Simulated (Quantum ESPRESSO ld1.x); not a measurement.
The run below uses ld1.x (Quantum ESPRESSO 7.5).

```
 &input
    atom='Ra',
    iswitch=1,
    rel=2,
    dft='PW91',
    config='[Xe] 4f14 5d9 6s2 6p4 6d1 7s0 5f0',
    rel_dist='average',
    verbosity='high',
    lsmall=.true.,
    prefix='ld1',
    max_out_wfc=37,
    file_charge='ld1.rho',
 /
```

Command: `OMP_NUM_THREADS=1 ld1.x < ld1.in > ld1.out`

It prints (banner and zero overlaps left out):

```
     Program LD1 v.7.5 starts

     --------------------------- All-electron run ----------------------------

     dirac relativistic calculation

     atomic number is 88.00
     dft =PW91   lsd =0 sic =0 latt =0  beta=0.20 tr2=1.0E-14
     Exchange-correlation= PW91
                           (   1   4   2   2   0   0   0)
     mesh =2137 r(mesh) = 100.55081 a.u. xmin = -8.00 dx = 0.00800
     1 Ry =  13.60569312 eV, c = 137.03599908

     n l j   nl                  e(Ry)          e(Ha)          e(eV)
     Spin orbit split results
     1 0 0.5 1S 1( 2.00)   -7649.760638502   -3824.880319251-104080.2957118
     2 0 0.5 2S 1( 2.00)   -1407.310435039    -703.655217519 -19147.4339079
     2 1 0.5 2P 1( 2.00)   -1354.918286895    -677.459143448 -18434.6024182
     2 1 1.5 2P 1( 4.00)   -1128.730139972    -564.365069986 -15357.1559031
     3 0 0.5 3S 1( 2.00)    -351.702159737    -175.851079869  -4785.1516561
     3 1 0.5 3P 1( 2.00)    -327.985771253    -163.992885627  -4462.4737524
     3 1 1.5 3P 1( 4.00)    -276.493285221    -138.246642611  -3761.8827893
     4 0 0.5 4S 1( 2.00)     -88.949101488     -44.474550744  -1210.2141784
     4 1 0.5 4P 1( 2.00)     -78.427035397     -39.213517699  -1067.0541762
     4 1 1.5 4P 1( 4.00)     -65.312084477     -32.656042238   -888.6161786
     3 2 1.5 3D 1( 4.00)    -238.434848214    -119.217424107  -3244.0713746
     3 2 2.5 3D 1( 6.00)    -227.762524795    -113.881262397  -3098.8670173
     5 0 0.5 5S 1( 2.00)     -21.212616735     -10.606308367   -288.6123536
     5 1 0.5 5P 1( 2.00)     -17.286679617      -8.643339808   -235.1972580
     5 1 1.5 5P 1( 4.00)     -14.368735420      -7.184367710   -195.4966047
     4 2 1.5 4D 1( 4.00)     -48.407502381     -24.203751191   -658.6176222
     4 2 2.5 4D 1( 6.00)     -45.972114126     -22.986057063   -625.4824770
     4 3 2.5 4F 1( 6.00)     -23.843025386     -11.921512693   -324.4008865
     4 3 3.5 4F 1( 8.00)     -23.236958315     -11.618479157   -316.1549239
     5 2 1.5 5D 1( 3.60)      -8.640875831      -4.320437916   -117.5651049
     5 2 2.5 5D 1( 5.40)      -8.215177107      -4.107588554   -111.7731787
     6 0 0.5 6S 1( 2.00)      -5.477935242      -2.738967621    -74.5311059
     6 1 0.5 6P 1( 1.33)      -4.326057093      -2.163028546    -58.8590052
     6 1 1.5 6P 1( 2.67)      -3.786366879      -1.893183439    -51.5161458
     6 2 1.5 6D 1( 0.40)      -2.341588145      -1.170794072    -31.8589297
     6 2 2.5 6D 1( 0.60)      -2.279712997      -1.139856498    -31.0170754
     7 0 0.5 7S 1( 0.00)      -2.125118557      -1.062559279    -28.9137109
     5 3 2.5 5F 1( 0.00)      -2.567653054      -1.283826527    -34.9346995
     5 3 3.5 5F 1( 0.00)      -2.525489893      -1.262744947    -34.3610405
     Averaged results
     1 0     1S 1( 2.00)   -7649.760638502   -3824.880319251-104080.2957118
     2 0     2S 1( 2.00)   -1407.310435039    -703.655217519 -19147.4339079
     2 1     2P 1( 6.00)   -1204.126188946    -602.063094473 -16382.9714082
     3 0     3S 1( 2.00)    -351.702159737    -175.851079869  -4785.1516561
     3 1     3P 1( 6.00)    -293.657447232    -146.828723616  -3995.4131103
     4 0     4S 1( 2.00)     -88.949101488     -44.474550744  -1210.2141784
     4 1     4P 1( 6.00)     -69.683734784     -34.841867392   -948.0955111
     3 2     3D 1(10.00)    -232.031454162    -116.015727081  -3156.9487602
     5 0     5S 1( 2.00)     -21.212616735     -10.606308367   -288.6123536
     5 1     5P 1( 6.00)     -15.341383485      -7.670691743   -208.7301558
     4 2     4D 1(10.00)     -46.946269428     -23.473134714   -638.7365351
     4 3     4F 1(14.00)     -23.496701345     -11.748350673   -319.6889079
     5 2     5D 1( 9.00)      -8.385456597      -4.192728298   -114.0899492
     6 0     6S 1( 2.00)      -5.477935242      -2.738967621    -74.5311059
     6 1     6P 1( 4.00)      -3.966263617      -1.983131808    -53.9637656
     6 2     6D 1( 1.00)      -2.304463056      -1.152231528    -31.3538172
     7 0     7S 1( 0.00)      -2.125118557      -1.062559279    -28.9137109
     5 3     5F 1( 0.00)      -2.543559820      -1.271779910    -34.6068943

     final scf error:  4.4E-15 reached in  29 iterations

     Etot =  -50092.002165 Ry,  -25046.001083 Ha, -681536.409379 eV

     Ekin =   60094.745194 Ry,   30047.372597 Ha,  817630.661413 eV
     Encl = -127908.650278 Ry,  -63954.325139 Ha,-1740285.843459 eV
     Eh   =   18606.059303 Ry,    9303.029651 Ha,  253148.333103 eV
     Exc  =    -884.156384 Ry,    -442.078192 Ha,  -12029.560435 eV
```

Run on one thread of a shared host, so times are rough (Intel(R) Xeon(R) Processor @ 2.60GHz): 0.96 s of CPU time, 1 s wall, 29 iterations on 2137 mesh points.
